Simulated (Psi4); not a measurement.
H$_{6}$BP, charge -1, doublet, geometry from GFN2-xTB (a state made from the parent by changing its charge; the spin is typed, not shown lowest) (a gas-phase anion, which may not be bound at this level). Base run: CAM-B3LYP/pcseg-1 (Psi4 1.11).

Here is a job for Psi4.
```
memory 2 GB

molecule mol {
-1 2
  B     0.359092    1.092579    0.709708
  H     1.497031    1.004533    1.103389
  H     0.224572    2.014918   -0.057943
  H    -0.426166    1.128521    1.626417
  P    -0.086713   -0.515713   -0.305301
  H     0.265643   -0.118857   -1.739069
  H    -1.417698   -0.312391   -0.677803
  H    -0.638154   -1.443922    0.775986
}

set basis pcseg-1
set reference uks

energy('cam-b3lyp')
print_variables()
```

Each row names what was changed in the base input (with any setting that the change needs).

```
change               basis functions      E (Eh)  core-seconds (rough)
-------------------  ---------------  ----------  --------------------
base                              62  -369.71347                    10
basis = STO-3G                    20  -365.37546                    10
basis = 3-21G                     34  -367.79302                    10
basis = def2-SV(P)                44  -369.58381                    10
basis = 6-31+G*                   54  -369.70986                    10
basis = cc-pVDZ                   62  -369.71773                    20
basis = 6-311++G**                94  -369.75242                    30
basis = aug-cc-pVDZ              104  -369.73279                    40
basis = def2-TZVPD               134  -369.76100                    20
basis = aug-cc-pVTZ              234  -369.76423                    80
basis = cc-pVQZ                  294  -369.77005                    80
basis = def2-QZVPP               307  -369.77695                    80
basis = def2-QZVP                307  -369.77695                    80
```

Totals compare only among sets that treat the same electrons; sets with core potentials leave the core out.

Open shells are given as the SCF converged; they aren't shown to be the lowest states, and a large step between rows can be another state.

A gas-phase anion may not be bound at this level; its values then depend on the basis.
